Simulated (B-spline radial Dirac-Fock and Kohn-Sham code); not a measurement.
## U⁷¹⁺: scattering cross sections and density moments

System: the U⁷¹⁺ ion, 1s2 2s2 2p6 3s2 3p6 3d3.

Model: configuration-average Dirac-Fock orbitals. Program: a radial atomic solver.

| Property | Result |
| --- | --- |
| Sum of ⟨r⟩ | 1.969 bohr |
| Sum of ⟨r²⟩ | 0.2712 bohr² |
| Sum of ⟨1/r⟩ | 574.93 per bohr |
| Langevin diamagnetic susceptibility | -0.215 × 10⁻⁶ cm³/mol |
| Lamb shielding (α²/3)Σ⟨1/r⟩ | 10210 ppm |

Coherent scattering is the Thomson cross section weighted by f₀², without anomalous dispersion; incoherent scattering is Klein-Nishina weighted by S. The Lamb formula is the non-relativistic shielding expression. Electron correlation is left out. A dash stands where the photon energy is too low for the approximation behind that column; near and below the binding energies the other columns are rough too.

```
hν (keV)  coherent (b)  incoherent (b)  incoherent per electron (b)
       2         292.6               –                            –
       5         288.9               –                            –
  8.0478         282.0               –                            –
 17.4793         245.9               –                            –
      20         233.9               –                            –
      30         185.5               –                            –
      50         113.4           4.061                        0.193
     100         47.63           5.927                        0.282
```

Values without a named source are computed, but for edge energies of neutral atoms, which are taken from tables.
